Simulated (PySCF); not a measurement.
C₃H₆BF₂N (SMILES CB(F)F.CC#N), singlet, at a GFN2-xTB geometry. Base run: B3LYP/6-31G in PySCF.

PySCF was given this input:
```python
from pyscf import gto, scf, dft, solvent

mol = gto.Mole()
mol.atom = '''
    B     0.67832147   -0.80462178   -0.20369524
    F     1.28666939   -0.05402206   -1.16622642
    F     1.27788935   -0.61317868    1.00623115
    C     0.17132408   -2.27036028   -0.58284012
    H    -0.41945789   -2.26602689   -1.49421651
    H    -0.42749303   -2.70461048    0.21247013
    H     1.02253672   -2.92630515   -0.74737774
    C    -1.68575917    2.47385976    0.62749841
    C    -1.14845911    1.19752007    0.30285694
    N    -0.74536685    0.15961249    0.03867640
    H    -2.77443030    2.44116789    0.59369279
    H    -1.31958100    3.20704740   -0.09120220
    H    -1.35927760    2.75323811    1.62924094
'''
mol.basis = '6-31g'
mol.verbose = 3
mol.build()

mf = dft.RKS(mol)
mf.xc = 'b3lyp'
mf.kernel()
```

Each row names what was changed in the base input (with any setting that the change needs).

```json
[
 {"change": "base", "ΔE vs base (kcal/mol)": "0.000", "dipole (D)": "7.32", "HOMO-LUMO gap (eV)": "6.80"},
 {"change": "model = IEF-PCM; solvent = water; r_probe = 0.5", "ΔE vs base (kcal/mol)": "-7.12", "dipole (D)": "8.17", "HOMO-LUMO gap (eV)": "7.48"},
 {"change": "model = IEF-PCM; solvent = chloroform", "ΔE vs base (kcal/mol)": "-9.33", "dipole (D)": "8.26", "HOMO-LUMO gap (eV)": "7.56"},
 {"change": "model = SS(V)PE; solvent = water", "ΔE vs base (kcal/mol)": "-12.22", "dipole (D)": "8.54", "HOMO-LUMO gap (eV)": "7.77"},
 {"change": "model = IEF-PCM; solvent = toluene", "ΔE vs base (kcal/mol)": "-6.41", "dipole (D)": "7.97", "HOMO-LUMO gap (eV)": "7.33"},
 {"change": "model = IEF-PCM; solvent = water; vdw_scale = 1.0", "ΔE vs base (kcal/mol)": "-19.02", "dipole (D)": "8.94", "HOMO-LUMO gap (eV)": "8.12"},
 {"change": "model = IEF-PCM; solvent = water; lebedev_order = 41", "ΔE vs base (kcal/mol)": "-12.57", "dipole (D)": "8.59", "HOMO-LUMO gap (eV)": "7.81"},
 {"change": "model = ddCOSMO; solvent = water", "ΔE vs base (kcal/mol)": "-10.67", "dipole (D)": "8.46", "HOMO-LUMO gap (eV)": "7.74"},
 {"change": "model = C-PCM; solvent = water", "ΔE vs base (kcal/mol)": "-12.57", "dipole (D)": "8.59", "HOMO-LUMO gap (eV)": "7.81"},
 {"change": "model = IEF-PCM; solvent = water", "ΔE vs base (kcal/mol)": "-12.54", "dipole (D)": "8.59", "HOMO-LUMO gap (eV)": "7.81"},
 {"change": "model = IEF-PCM; solvent = n-hexane", "ΔE vs base (kcal/mol)": "-5.02", "dipole (D)": "7.82", "HOMO-LUMO gap (eV)": "7.22"},
 {"change": "model = IEF-PCM; solvent = water; vdw_scale = 1.4", "ΔE vs base (kcal/mol)": "-8.81", "dipole (D)": "8.31", "HOMO-LUMO gap (eV)": "7.59"}
]
```

The base is the gas phase, so ΔE is the electrostatic part of solvation at a fixed geometry, without cavity and dispersion terms.
